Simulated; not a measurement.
**Question.** Predict a relaxed structure of (Me2Ga-mu-SMe)2 (C6H18Ga2S2), charge 0, singlet, at PBE-D4/def2-SVP.

**Answer.** 
```xyz
28

Ga   -1.215   -0.916    0.646
C    -2.970   -0.846   -0.277
C    -0.717   -1.958    2.258
S     0.457   -1.344   -1.069
C     1.699   -2.375   -0.195
Ga    1.215    0.927   -0.634
C     0.772    1.988   -2.249
C     2.943    0.821    0.335
S    -0.486    1.369    1.047
C    -1.724    2.367    0.130
H    -3.337   -1.877   -0.458
H    -3.726   -0.315    0.338
H    -2.898   -0.335   -1.258
H     0.274   -1.657    2.652
H    -1.466   -1.786    3.059
H    -0.691   -3.046    2.042
H     2.627   -2.395   -0.798
H     1.926   -1.979    0.812
H     1.302   -3.403   -0.104
H     0.774    3.076   -2.031
H     1.527    1.797   -3.039
H    -0.221    1.717   -2.658
H     3.714    0.300   -0.269
H     3.312    1.845    0.551
H     2.839    0.288    1.301
H    -1.328    3.392    0.005
H    -1.945    1.936   -0.863
H    -2.655    2.408    0.727
```
 This is one stationary point.

Run time: the PBE-D4/def2-SVP relaxation behind this (28 atoms in its input) took 29 s of wall time on 4 threads of Arm Neoverse V1. The command was `dft run in.yaml --threads 4 --pin off --events-out ev --progress --plain --max-ram 6963MiB`. The host was shared, and the program was a development build.
